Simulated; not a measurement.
Reaction (formal exchange of groups at a Ga–C bond): `[BH2][GaH][CH2]CF` + `C[SiH2]F` → `[BH2][GaH][CH2][SiH2]F` + `CCF`

Gas-phase electronic energies from the program, PBE0-D4/def2-TZVP geometries. CCSD(T)/CBS is the MP2 limit (def2-TZVPP, def2-QZVPP) plus CCSD(T) − MP2 in def2-TZVPP, frozen cores. DFT in def2-TZVPP. B3LYP here is the variant with VWN-RPA as its local correlation; programs differ in this. For Ga outer-core shells are correlated without core-valence functions, which leaves a few kJ/mol of doubt a bond. Scalar relativity is left out up to krypton. One conformer a species, not always the lowest.

(1) Is it downhill or uphill in electronic energy at CCSD(T)/CBS, and by how much? (Best estimate.)

(2) What do these levels give: PBE0-D4, B3LYP-D4, ωB97M-V, B2PLYP, PBE, r2SCAN, PBE0, MP2/def2-TZVPP, CCSD/def2-TZVPP, CCSD(T)/def2-TZVPP, HF/def2-QZVPP, SCS-MP2/def2-QZVPP? (Estimate.)

Largest T1 diagnostic among the species: 0.013.

Results:

(1) Computed: Downhill: ΔE = -3.0 kcal/mol.

(2) Computed: PBE0-D4 -4.1, B3LYP-D4 -3.4, ωB97M-V -3.2, B2PLYP -2.4, PBE -3.5, r2SCAN -3.3, PBE0 -3.4, MP2/def2-TZVPP -2.8, CCSD/def2-TZVPP -2.1, CCSD(T)/def2-TZVPP -2.5, HF/def2-QZVPP -0.3, SCS-MP2/def2-QZVPP -2.4 kcal/mol.

In def2-TZVPP, CCSD(T) changes the Hartree–Fock value by −2.2 kcal/mol (the triples alone add −0.4 kcal/mol) and MP2 changes it by −2.6 kcal/mol. The D4 term adds −1.3 kcal/mol with B3LYP and −0.6 kcal/mol with PBE0; it sums over pairs of atoms, weighted by their polarisabilities, and B3LYP, whose exchange is more repulsive, gets the larger term.

Wall-clock times of runs on species here (8 to 12 atoms): PBE0-D4/def2-TZVPP single point (4 runs), 1.6 to 5.5 s each on 2 to 4 threads; CCSD(T)/def2-TZVPP single point (4 runs), 1.9 s to 6.7 min each on 2 to 4 threads, plus one NVIDIA H100 GPU for one of the runs. They ran on AMD EPYC 7R13 or Arm Neoverse V1 (where recorded). Some hosts and some GPUs were shared with other jobs. The program was a development build.
